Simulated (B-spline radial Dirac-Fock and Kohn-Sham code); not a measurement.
## Binding energies of Am⁴⁺

System: Am⁴⁺, configuration [Rn] 5f5; nuclear rms radius 5.9048 fm (A = 243).

Input file task.json (cfg lists n, l and occupation; rrms is the nuclear radius in fm):

```json
{"items": [{
  "Z": 95,
  "q": 4,
  "cfg": [[1, 0, 2], [2, 0, 2], [2, 1, 6], [3, 0, 2], [3, 1, 6], [3, 2, 10], [4, 0, 2], [4, 1, 6], [4, 2, 10], [4, 3, 14], [5, 0, 2], [5, 1, 6], [5, 2, 10], [5, 3, 5], [6, 0, 2], [6, 1, 6]],
  "A": 243,
  "rrms": 5.9048,
  "do": ["binding"]
}]}
```

Run with: `python xray_run.py task.json out`

Model: relaxed Dirac-Fock hole states (ΔSCF) with Breit and QED corrections and a finite nucleus. Program: a radial finite-basis atomic code. Correlation energy is missing from these numbers. Energies are counted from the vacuum level.

All terms are in eV, carry their sign (relaxation lowers the binding energy) and add up to the binding energy; ⟨r⟩ is the mean radius of the orbital in the initial state.

```tsv
subshell	−ε (Koopmans)	relaxation	Gaunt	retardation	QED	binding energy	⟨r⟩ (bohr)
K	125952.6	-106.86	-594.85	57.76	-287.46	125021.2	0.013
L1	24045.3	-63.68	-73.51	5.78	-48.56	23865.3	0.054
L2	23189.0	-69.76	-123.68	11.50	-4.55	23002.5	0.043
L3	18689.8	-63.02	-77.01	18.68	-6.50	18562.0	0.054
M1	6253.8	-35.94	-14.71	1.17	-11.40	6192.9	0.140
M2	5864.0	-37.63	-24.70	1.85	-1.41	5802.1	0.131
M3	4808.4	-33.92	-14.87	3.81	-1.76	4761.7	0.150
M4	4198.8	-37.76	-10.99	1.08	0.78	4151.9	0.130
M5	3990.1	-36.56	-7.72	1.18	0.27	3947.2	0.135
N1	1703.3	-16.60	-3.41	0.27	-3.06	1680.5	0.304
N2	1524.6	-16.80	-5.84	0.41	-0.30	1502.0	0.302
N3	1241.4	-14.86	-3.14	0.92	-0.41	1224.0	0.337
N4	957.2	-15.21	-1.81	0.14	0.24	940.6	0.333
N5	905.4	-14.65	-1.02	0.18	0.11	890.0	0.344
N6	530.6	-15.62	0.08	-0.11	0.22	515.2	0.331
N7	516.9	-15.31	0.43	-0.10	0.17	502.1	0.336
O1	432.8	-6.43	-0.74	0.05	-0.77	424.9	0.630
O2	359.2	-6.15	-1.25	0.07	-0.05	351.8	0.653
O3	289.8	-5.17	-0.59	0.20	-0.07	284.2	0.728
O4	178.4	-4.44	-0.20	0.01	0.07	173.9	0.808
O5	167.8	-4.16	-0.04	0.01	0.04	163.6	0.834
O6,7	51.73	-2.14	0.15	-0.03	0.04	49.75	1.184
P1	103.0	-1.12	-0.14	0.01	-0.16	101.6	1.372
P2	78.16	-0.98	-0.22	0.01	-0.01	76.97	1.495
P3	64.88	-0.66	-0.09	0.03	-0.01	64.16	1.691
```

For the deepest level, K (1s), the Breit terms make up -0.430 % of the binding energy, QED -0.230 % and orbital relaxation -0.085 %.

Spin-orbit splittings: 2p 4440.5 eV, 3p 1040.5 eV, 3d 204.6 eV, 4p 278.1 eV, 4d 50.60 eV, 4f 13.08 eV, 5p 67.61 eV, 5d 10.25 eV.

Going to the tabulated ground configuration of the next ion removes an electron from O6,7 (5f), computed at 49.75 eV. NIST lists 50 ± 1.9 eV as the ionisation energy of this species (theoretical), +0.25 eV from the computed value, within the stated uncertainty.
